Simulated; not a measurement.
Reaction (ligand exchange at the Si–C bond): `[SiH3]C1=NC1` + `[OH][SnH2][OH]` → `[OH][SnH2][O][SiH3]` + `C1=NC1`

Program: an electronic-structure code. Geometries: PBE0-D4/def2-TZVP. ΔE: electronic, gas phase. CCSD(T)/CBS is the MP2 limit (def2-TZVPP, def2-QZVPP) plus CCSD(T) − MP2 in def2-TZVPP, frozen cores. Functionals use def2-TZVPP. HSE06 is defined as in plane-wave codes. def2 core potentials past Kr. For Sn outer-core shells are correlated without core-valence functions, which leaves a few kJ/mol of doubt a bond. Each species was taken in one conformer, which may not be the lowest.

`[SiH3]C1=NC1`:

Z-matrix (Å, degrees):
```
Si
C 1 1.859
H 1 1.483 2 107.7
H 1 1.483 2 107.7 3 118.2
H 1 1.482 2 109.7 3 -120.9
N 2 1.256 1 141.4 3 121.1
C 2 1.461 1 151.9 3 -59.0
H 7 1.086 2 120.2 1 79.0
H 7 1.086 2 120.2 1 -78.9
```

`[OH][SnH2][OH]`:

Cartesian coordinates in Å:
```
O -0.515 1.488 0.598
Sn 0.580 -0.022 -0.012
O -0.649 -1.445 -0.574
H -1.087 1.843 -0.086
H 1.430 0.353 -1.435
H 1.458 -0.461 1.375
H -1.216 -1.758 0.135
```

`[OH][SnH2][O][SiH3]`:

Z-matrix (Å, degrees):
```
Sn
O 1 1.956
O 1 1.956 2 106.2
H 1 1.695 2 109.4 3 -112.7
H 1 1.699 2 104.2 3 118.1
Si 2 1.632 1 135.7 3 52.6
H 3 0.960 1 113.9 2 64.7
H 6 1.492 2 111.2 1 33.0
H 6 1.489 2 111.2 1 -87.5
H 6 1.487 2 108.9 1 152.8
```

`C1=NC1`:

Z-matrix (Å, degrees):
```
C
N 1 1.527
C 1 1.442 2 49.5
H 1 1.086 2 116.4 3 -108.9
H 1 1.086 2 116.4 3 108.8
H 3 1.082 1 152.1 2 -180.0
```

```csv
level,ΔE (kcal/mol)
CAM-B3LYP-D4,-21.5
HSE06,-18.3
CAM-B3LYP,-21.2
CCSD/CBS(def2),-21.7
```

Task: What does CCSD(T)/CBS give? (An estimate is asked.)

Result: the program gave: -21.0 kcal/mol. The listed levels differ from it by -0.5, 2.7, -0.2, -0.7 kcal/mol.

Largest T1 diagnostic among the species: 0.014.

In def2-TZVPP, CCSD(T) changes the Hartree–Fock value by +4.3 kcal/mol (the triples alone add +0.7 kcal/mol) and MP2 changes it by +4.3 kcal/mol. From r2SCAN to r2SCAN0 (25 % exact exchange), in def2-TZVPP and without D4, ΔE moves by −1.0 kcal/mol.

CCSD(T)/CBS has its own doubt, a few kJ/mol and more with outer-core shells, so smaller differences from it don't rank the levels.

Wall-clock times of runs on species here (6 to 10 atoms): PBE0-D4/def2-TZVPP single point (4 runs), 1.1 to 2.7 s each; CAM-B3LYP-D4/def2-TZVPP single point (4 runs), 1.2 to 3.1 s each; B3LYP-D4/def2-TZVPP single point (4 runs), 1.4 to 3.9 s each; CCSD(T)/def2-TZVPP single point (4 runs), 8.5 s to 2.8 min each; PBE0-D4/def2-TZVP relaxation (4 runs), 7 to 53 s each; PBE0-D4/def2-TZVP vibrational analysis (4 runs), 30 s to 1.9 min each. They ran on 2 to 4 threads of various Arm Neoverse and Intel Xeon processors. The hosts were shared, so the times are rough. The program was a development build.
